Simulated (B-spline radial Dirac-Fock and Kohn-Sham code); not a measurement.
Calculated with an atomic code on a B-spline grid, using Dirac-Fock energy differences between relaxed states, corrected for Breit and QED terms. The model has no electron correlation.

Question: Identify the element and charge state from the binding energies below (tabulated ground configuration; the least bound level is included).

| level | binding energy (eV) |
| --- | --- |
| 1s | 112513.3 |
| 2s | 27069.9 |
| 2p | 24386.1 |

Answer: Ra⁷⁹⁺: Z = 88 with 9 electrons, [He] 2s2 2p5. The hydrogen-like estimate √(E/Ry) = 90.9 for the K level lies 2.9 above Z (screening lowers it, relativity raises it); the outermost level, at 24386.1 eV, fixes the charge.

Question: An atom or ion in its tabulated ground configuration has these computed binding energies (the last is its least bound level). Which is it?

```csv
level,binding energy (eV)
2p1/2,42306.4
2p3/2,34205.7
3s,17531.3
```

Answer: Sg⁹⁵⁺: Z = 106 with 11 electrons, [Ne] 3s1.

Question: Identify the element and charge state from the binding energies below (tabulated ground configuration; the least bound level is included).

```tsv
level	binding energy (eV)
L1	20995.2
L2	20257.8
L3	17380.4
M4	5417.5
N1	3148.9
N2	2997.3
N4,5	2537.4
```

Answer: Fr⁴⁷⁺: Z = 87 with 40 electrons, [Kr] 4d4.

Question: Identify the element and charge state from the binding energies below (tabulated ground configuration; the least bound level is included).

```
level  binding energy (eV)
   1s              18441.2
   2s               2973.4
2p1/2               2745.6
   3s                820.5
3p1/2                733.7
3p3/2                718.3
   3d                576.3
```

Answer: Zr¹⁵⁺: Z = 40 with 25 electrons, [Ar] 3d7. The hydrogen-like estimate √(E/Ry) = 36.8 for the K level lies 3.2 below Z; the outermost level, at 576.3 eV, fixes the charge.

Question: An atom or ion in its tabulated ground configuration has these computed binding energies (the last is its least bound level). Which is it?

```csv
level,binding energy (eV)
1s,21444.6
2s,4783.1
2p,4576.3
```

Answer: Nb³⁴⁺: Z = 41 with 7 electrons, [He] 2s2 2p3. The hydrogen-like estimate √(E/Ry) = 39.7 for the K level lies 1.3 below Z (screening lowers it, relativity raises it); the outermost level, at 4576.3 eV, fixes the charge.
